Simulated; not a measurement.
Total energies of AuMe3(PF3) (C₃H₉AuF₃P) from the program at PBE0-D4/def2-TZVP, gas phase (1 Eh = 27.2114 eV = 2625.5 kJ/mol). The reference geometry is relaxed at PBE-D4/def2-SVP.

| state | geometry | energy (Eh) |
| --- | --- | --- |
| charge 0 singlet | reference | -896.06944 |
| charge 1 doublet | reference | -895.75364 |
| charge 0 triplet | relaxed at PBE-D4/def2-SVP | -895.98447 |
| free Au atom (doublet) | – | -135.70229 |
| free C atom (triplet) | – | -37.80537 |
| free H atom (doublet) | – | -0.50104 |
| free P atom (quartet) | – | -341.13505 |
| free F atom (doublet) | – | -99.67617 |

In the def2 sets Au takes a core potential; there is no spin–orbit coupling.

Question: Work out the vertical ionisation energy to the doublet.

Answer: E(charge 1 doublet) − E(charge 0 singlet) = -895.75364 − (-896.06944) = 0.31580 Eh = 8.59 eV. For comparison, −ε of the highest occupied level is 6.84 eV at this level, 1.75 eV less.

Question: Which of the charge 0 states is lowest, and how far above it are the others?

Answer: The singlet. triplet: -895.98447 − (-896.06944) = 0.08497 Eh = 223.1 kJ/mol. The triplet differs in its bonds from the reference.

Question: What is the binding energy per atom against free atoms?

Answer: Atoms: 1 × (-135.70229) + 3 × (-37.80537) + 9 × (-0.50104) + 1 × (-341.13505) + 3 × (-99.67617) = -893.79132 Eh. Binding: -893.79132 − (-896.06944) = 2.27812 Eh = 61.99 eV, or 3.65 eV for each of 17 atoms (no zero-point energy, no counterpoise term).

Time and hardware: 3 timed runs behind this (PBE0-D4/def2-TZVP single point; inputs of 17 atoms) took 24 to 51 s of wall time each, on 4 threads of Arm Neoverse N1. Launch command: `dft run in.yaml --threads 4 --pin off --events-out ev --progress --plain --max-ram 4787MiB`. The hosts were shared, and the program was a development build.
